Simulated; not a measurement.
`NC(F)([SiH3])BO` + `[OH][SnH3]` → `OB[O][SnH3]` + `NC(F)[SiH3]`  (ligand exchange at a B–C bond)

Isolated molecules relaxed with PBE0-D4/def2-TZVP; ΔE leaves out vibrations. CCSD(T)/CBS is the MP2 limit (def2-TZVPP, def2-QZVPP) plus CCSD(T) − MP2 in def2-TZVPP, frozen cores. Functionals use def2-TZVPP. B3LYP here is the variant with VWN-RPA as its local correlation; programs differ in this. def2 core potentials past Kr. For Sn outer-core shells are correlated without core-valence functions, which leaves a few kJ/mol of doubt a bond. Each species was taken in one conformer, which may not be the lowest.

| level | ΔE (kJ/mol) | difference from CCSD(T)/CBS |
| --- | --- | --- |
| PBE-D4 | -148.8 | 11.6 |
| r2SCAN-D4 | -158.7 | 1.7 |
| ωB97X-V | -158.0 | 2.4 |
| ωB97M-V | -158.1 | 2.3 |
| B2PLYP | -163.8 | -3.4 |
| r2SCAN | -159.5 | 0.9 |
| PBE0 | -156.4 | 4.0 |
| B3LYP | -163.4 | -3.0 |
| HF/def2-TZVPP | -180.7 | -20.3 |
| MP2/def2-TZVPP | -162.0 | -1.6 |
| SCS-MP2/def2-TZVPP | -164.3 | -3.9 |
| CCSD/def2-TZVPP | -163.9 | -3.5 |
| HF/def2-QZVPP | -181.6 | -21.2 |
| MP2/def2-QZVPP | -161.7 | -1.3 |
| SCS-MP2/def2-QZVPP | -164.1 | -3.7 |
| CCSD/CBS(def2) | -162.8 | -2.4 |
| CCSD(T)/CBS | -160.4 | 0 |

Largest T1 diagnostic among the species: 0.014.

In def2-TZVPP, CCSD(T) changes the Hartree–Fock value by +19.2 kJ/mol (the triples alone add +2.3 kJ/mol) and MP2 changes it by +18.7 kJ/mol. The D4 term adds +3.5 kJ/mol with B3LYP and +2.1 kJ/mol with PBE0; it sums over pairs of atoms, weighted by their polarisabilities, and B3LYP, whose exchange is more repulsive, gets the larger term.

CCSD(T)/CBS has its own doubt, a few kJ/mol and more with outer-core shells, so smaller differences from it don't rank the levels.

Wall-clock times of runs on species here (6 to 13 atoms): PBE0-D4/def2-TZVPP single point (4 runs), 0.8 to 4.2 s each on 2 to 4 threads, plus one NVIDIA H100 GPU for one of the runs; CCSD(T)/def2-QZVPP single point, 1.9 min on 4 threads. They ran on AMD EPYC 7R13 or Arm Neoverse V1. The hosts and some GPUs were shared, so the times are rough. The program was a development build.
